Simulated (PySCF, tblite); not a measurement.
Isomers of C5H13FOSi2. Method: GFN2-xTB as coded in tblite; computed harmonic values from a numerical Hessian at the method's own geometry, unscaled. Errors from tens to a few hundred cm⁻¹ against measured bands are possible. Modes of hydrogen on silicon can be 10 to 20 % off. One conformer each.

Electronic energies: PBE0/pcSseg-1 single points on the GFN2-xTB geometries (PySCF, gas phase).

```csv
SMILES,"electronic energy, lowest = 0 (kcal/mol)"
C[SiH](C)[SiH2][C@@H](C=O)CF,82.5
C[SiH2]C[C@H]([SiH2]F)C(C)=O,45.1
C=C(F)C[Si@](C)([SiH3])OC,76.0
CC[C@H]1C[Si@](F)(O[SiH3])C1,0.0
```

Problem. How do GFN2-xTB zero-point energies change the relative energies?

Solution. 
| SMILES | ZPE (kcal/mol) | of it from modes above 1550 cm⁻¹ | electronic (kcal/mol) | with ZPE, lowest = 0 (kcal/mol) | lowest mode (cm⁻¹) | rings |
| --- | --- | --- | --- | --- | --- | --- |
| CC[C@H]1C[Si@](F)(O[SiH3])C1 | 106.3 | 52.7 | 0.0 | 0.0 | 12 | 1 |
| C[SiH2]C[C@H]([SiH2]F)C(C)=O | 102.8 | 54.3 | 45.1 | 41.7 | 49 | 0 |
| C=C(F)C[Si@](C)([SiH3])OC | 102.6 | 55.3 | 76.0 | 72.3 | 18 | 0 |
| C[SiH](C)[SiH2][C@@H](C=O)CF | 102.7 | 54.5 | 82.5 | 78.8 | 30 | 0 |

The zero-point energies span 3.7 kcal/mol, from `C=C(F)C[Si@](C)([SiH3])OC` to `CC[C@H]1C[Si@](F)(O[SiH3])C1`. The order is unchanged.

Problem. And how do the electronic energies of GFN2-xTB itself compare?

Solution. `CC[C@H]1C[Si@](F)(O[SiH3])C1` 0.0; `C[SiH2]C[C@H]([SiH2]F)C(C)=O` 61.5; `C=C(F)C[Si@](C)([SiH3])OC` 95.5; `C[SiH](C)[SiH2][C@@H](C=O)CF` 120.9 kcal/mol, lowest = 0. Against the energies above, taken from the same isomer `CC[C@H]1C[Si@](F)(O[SiH3])C1`, the largest difference is 38.4 kcal/mol.

Wall-clock times with 22 atoms in the input: PBE0/pcSseg-1 NMR shielding in PySCF (4 runs), 59 s to 2 min each. They ran on one thread of various AMD EPYC and Arm Neoverse processors. Each time covers all that its run computed. The hosts were shared, so the times are rough.
